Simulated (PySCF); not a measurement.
## Computed structure and properties of [Pr(NC)2]+

System: [Pr(NC)2]+ (singlet in the valence; each metal's 4f electrons, 2 of them, lie in its core potential, out of spins and levels); start: template (C2v). Method: PySCF 2.14.0, RKS PBE0, Pr lcecp-1-SVP with ECP48, N def2-SVP, C def2-SVP; non-relativistic Hamiltonian with scalar-relativistic core potentials where named; density fitting; no spin-orbit coupling.

Input of the relaxation:

```python
mol = gto.M(atom='''
Pr     0.00000     0.00000    -0.32572
N      2.20280    -0.00000     0.66008
C      3.27990    -0.00000     1.14208
N     -2.20280     0.00000     0.66008
C     -3.27990     0.00000     1.14208''',
    basis={'Pr': 'lcecp-1-SVP', 'N': 'def2-SVP', 'C': 'def2-SVP'},
    ecp={'Pr': 'lcecp-1-SVP'},
    charge=1, spin=0)
mf = dft.RKS(mol, xc='PBE0')
mf.grids.atom_grid = (50, 194)  # f atoms: unpruned, at least (60, 302)
mf = mf.density_fit()  # fitting sets: Pr AutoAux, N def2-universal-JKFIT, C def2-universal-JKFIT
mf.conv_tol = 1e-08; mf.max_cycle = 55
mf.kernel(dm0)  # dm0: converged density of the start geometry
# quasi-Newton relaxation in Cartesian coordinates to a largest gradient under 0.00045 Eh/bohr, steps kept in the point group
```

Run from Python with OMP_NUM_THREADS=2; the lines above give its settings. Where DIIS fails, smearing, a level shift and second-order steps follow.
It took 30 s on 2 threads of Arm Neoverse V2, on a shared host, from the converged density of the start.

Course of the relaxation:

```
step  energy above end (eV)  largest force component within the symmetry (eV/Å)
   0                 0.7300                                               3.783
   1                 0.3382                                               1.867
   2                 0.1252                                               0.705
   3                 0.0850                                               0.392
   4                 0.0279                                               0.558
   5                 0.0106                                               0.288
   6                 0.0058                                               0.041
   7                 0.0053                                               0.113
   8                 0.0041                                               0.226
   9                 0.0028                                               0.274
  10                 0.0010                                               0.176
  11                 0.0003                                               0.020
  12                 0.0001                                               0.072
  13                 0.0000                                               0.005
```

Relaxed geometry (C2v):

```xyz
5

Pr    0.0000    0.0000   -0.6269
N     1.8021    0.0000    0.6193
C     2.7634    0.0000    1.3335
N    -1.8021    0.0000    0.6193
C    -2.7634    0.0000    1.3335
```

| contact | Å |
| --- | --- |
| Pr1–N2 (NC) | 2.191 |
| Pr1–N4 (NC) | 2.191 |

On the finer grid (75, 302):

```
HOMO                                                          : -12.62 eV
LUMO                                                          : -7.98 eV
Dipole about the centre of mass                               : 8.09 D
Set of Mulliken populations of Pr1 outside the core potential : s 2.13, p 6.09, d 1.07, f 0.07
D3(BJ) dispersion energy (not in the energies)                : -0.114 eV
```

```tsv
atom	Mulliken (e)	Löwdin (e)	spin (e)
Pr1	1.64	1.36	0.00
N2	-0.35	-0.26	0.00
C3	0.03	0.08	0.00
N4	-0.35	-0.26	0.00
C5	0.03	0.08	0.00
```

The 4f levels lie in the core potential and are missing. Their spin isn't counted.

On the grid (50, 194), as all that follows. Harmonic modes: a minimum within the noise of the softest modes; lowest 56 cm⁻¹ (negative: unstable), highest 2083 cm⁻¹, zero-point energy 0.353 eV.

Taking off one NC (charge -1, singlet; the rest: singlet) in vacuum, both parts rigid, costs 13.32 eV; the small basis without counterpoise inflates it. Most of it is the attraction of opposite charges; other ways to part are cheaper, and one spin state was tried for the rest.

Rigid scan of NC along the line from its metal:

(distance to N2 (Å), energy (eV)): (1.89, 1.167), (1.99, 0.452), (2.09, 0.099), (2.19, 0.000), (2.29, 0.077), (2.39, 0.271), (2.59, 0.859), (2.89, 1.898), (3.29, 3.143), (3.79, 4.253)

One start shape was tried, so this needn't be the lowest isomer.

An lcecp potential fixes the number of 4f electrons, so in runs with it no electron can move into or out of that shell.
